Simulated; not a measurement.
A geometry relaxed with r2SCAN-D4/def2-TZVP, charge 0, multiplicity 1:

```xyz
6

N     -0.9313    -0.0923     0.0344
Al     0.8267     0.0818    -0.0305
H     -1.4207    -0.9288     0.3135
H     -1.5937     0.6304    -0.2023
H      1.4123     1.4758    -0.4966
H      1.7067    -1.1668     0.3814
```

### Question
Write the SMILES and the bond lengths and angles.

### Answer
`[NH2][AlH2]`
Bond lengths (Å): N1–Al2 1.768, N1–H3 1.009, N1–H4 1.009, Al2–H5 1.582, Al2–H6 1.582. Angles (°): Al2–N1–H3 125.1, Al2–N1–H4 125.0, H3–N1–H4 109.9, N1–Al2–H5 117.8, N1–Al2–H6 117.8, H5–Al2–H6 124.5.
